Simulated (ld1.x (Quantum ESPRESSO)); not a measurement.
## How hard is this cerium TM potential?

| Property | Result |
| --- | --- |
| Element | Ce |
| Generator | ld1.x (Quantum ESPRESSO) 7.5 |
| Type | norm-conserving Troullier–Martins (Kleinman–Bylander form) |
| Functional | PBE |
| Relativity | scalar-relativistic |
| Frozen core | [Xe] 4f1 |
| Valence charge | 3 |
| Reference configuration | 5d1 6s1 6p0 (charge +1) |
| Partial waves | 6s (bound): rc 3.00 bohr; 5d (bound): rc 2.20 bohr; 5f channel at 0.05 Ry: rc 4.00 bohr; 6p (bound, empty): rc 3.65 bohr |
| Local potential | the p channel |
| Core correction | a·sin(br)/r model core, default radius (core density twice the valence density) |

The pseudo-atom Hamiltonian at the reference potential is diagonalised in spherical Bessel functions j_l(qr) that vanish at 20 bohr, with q² up to the cutoff. All-electron valence levels (Ry): 6s -0.6240, 5d -0.6294, 6p -0.4011.

Task: How do the lowest levels (Ry) of each channel move with the cutoff, and are there ghosts?

Result:

| cutoff (Ry) | s #1 | s #2 | d #1 | d #2 | f #1 | p #1 | Σ f·Δε (mRy) |
| --- | --- | --- | --- | --- | --- | --- | --- |
| 8 | -1.1663 | -0.6221 | -0.6014 | -0.1583 | -0.0872 | -0.4007 | 29.8 |
| 10 | -1.1749 | -0.6224 | -0.6214 | -0.1599 | -0.0874 | -0.4009 | 9.5 |
| 12 | -1.1754 | -0.6227 | -0.6277 | -0.1605 | -0.0874 | -0.4009 | 3.0 |
| 15 | -1.1795 | -0.6233 | -0.6290 | -0.1607 | -0.0874 | -0.4011 | 1.0 |
| 18 | -1.1857 | -0.6238 | -0.6291 | -0.1607 | -0.0874 | -0.4011 | 0.5 |
| 21 | -1.1859 | -0.6238 | -0.6292 | -0.1607 | -0.0874 | -0.4011 | 0.4 |
| 25 | -1.1872 | -0.6238 | -0.6293 | -0.1607 | -0.0874 | -0.4011 | 0.2 |
| 400 | -1.1903 | -0.6240 | -0.6293 | -0.1607 | -0.0874 | -0.4011 | 0.0 |

Result: ghost state, extra bound levels that the all-electron valence spectrum of the same l lacks: s at -16.2 eV (a true bound ghost makes a file unfit for plane-wave use); 10 mRy is reached at 10 Ry and 1 mRy at 18 Ry.

Cost: the calculation behind this took 3.4 s of wall time on one thread (processor not recorded).
